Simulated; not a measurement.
Computed with an electronic-structure code on PBE0-D4/def2-TZVP structures; ΔE is electronic, products minus reactants. CCSD(T)/CBS adds triple-zeta CCSD(T) − MP2 to the extrapolated MP2 energy (def2 sets, frozen cores). Functionals use def2-TZVPP. def2 core potentials past Kr. For Hf, Se outer-core shells are correlated without core-valence functions, which leaves a few kJ/mol of doubt a bond. Scalar relativity is left out up to krypton. One conformer a species, not always the lowest. Close contacts that the SMILES don't draw, and that count in the energies: H···Hf 2.67 Å in `CC[Se][Hf]([Cl])([Cl])[Cl]`.

`CCCCCCCCCC#N` + `[Cl][Hf]([Cl])([Cl])[SeH]` → `CC[Se][Hf]([Cl])([Cl])[Cl]` + `CCCCCCCC#N`  (substitution at a C–C bond)

```json
{"species": "`CCCCCCCCCC#N`", "ωB97M-V energy (Eh)": "-447.18636"}
{"species": "`[Cl][Hf]([Cl])([Cl])[SeH]`", "ωB97M-V energy (Eh)": "-3830.83937"}
{"species": "`CC[Se][Hf]([Cl])([Cl])[Cl]`", "ωB97M-V energy (Eh)": "-3909.44907"}
{"species": "`CCCCCCCC#N`", "ωB97M-V energy (Eh)": "-368.58239"}
```

(1) Work out ΔE.

Largest T1 diagnostic among the species: 0.014.

Answers

(1) ΔE = (-3909.44907) + (-368.58239) − (-447.18636) − (-3830.83937) = -0.00573 Eh = -0.16 eV. CCSD(T)/CBS gives -0.22 eV.

From PBE to PBE0 (25 % exact exchange), in def2-TZVPP and without D4, ΔE moves by +0.04 eV. The D4 term adds +0.08 eV with B3LYP and +0.06 eV with PBE0; it sums over pairs of atoms, weighted by their polarisabilities, and B3LYP, whose exchange is more repulsive, gets the larger term.

B3LYP here is the variant with VWN-RPA as its local correlation; programs differ in this.

Wall-clock times of runs on species here (6 to 30 atoms): PBE0-D4/def2-TZVPP single point (4 runs), 4.5 to 19 s each on 2 to 5 threads, plus one NVIDIA H100 GPU for 3 of the runs; PBE0-D4/def2-TZVP vibrational analysis (2 runs), 2.4 to 3.7 min each on 2 to 4 threads, plus one NVIDIA H100 GPU for one of the runs. They ran on AMD EPYC 7R13 or Arm Neoverse V2. The hosts and some GPUs were shared, and the program was a development build.
